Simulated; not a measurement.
Reactions of C2H8N2Si (`C[SiH](N)C=N`).

Computed with an electronic-structure code on PBE0-D4/def2-TZVP structures; ΔE is electronic, products minus reactants. CCSD(T)/CBS adds triple-zeta CCSD(T) − MP2 to the extrapolated MP2 energy (def2 sets, frozen cores). This one scheme is used for every species. def2 core potentials past Kr. For Ge, I outer-core shells are correlated without core-valence functions, which leaves a few kJ/mol of doubt a bond. Scalar relativity is left out up to krypton. One conformer a species, not always the lowest.

(1) Order these by ΔE at CCSD(T)/CBS, lowest first. (An estimate is asked.)
A. `C[SiH](N)C=N` → `CC=N` + `N[SiH]`
B. `C[SiH](N)C=N` → `C[Si]N` + `C=N`
C. `C[SiH](N)C=N` + HI → `C[SiH](I)C=N` + NH₃
D. `C[SiH](N)C=N` + H₂ → `C[SiH2]C=N` + NH₃
E. `C[SiH](N)C=N` + `[OH][AlH2]` → `N=C[O][AlH2]` + `C[SiH2]N`
F. `C[SiH](N)C=N` + `[NH2][GeH3]` → `C[SiH](N)[GeH2][NH2]` + `C=N`
G. `C[SiH](N)C=N` + H–F → `C[SiH](F)C=N` + NH₃
H. `C[SiH](N)C=N` + HI → `C[SiH](N)I` + `C=N`

Largest T1 diagnostic: 0.015, for `N[SiH]`.

## Answers

(1) H (-1.14 eV), G (-0.87 eV), C (-0.48 eV), F (-0.15 eV), E (+0.25 eV), D (+0.39 eV), B (+1.62 eV), A (+1.83 eV).

Wall times of runs on species here: PBE0-D4/def2-TZVP vibrational analysis (16 runs), 0.15 s to 3 min each. They ran on 2 to 4 threads of various AMD EPYC, Arm Neoverse and Intel Xeon processors (where recorded). Some shared hosts; development build.
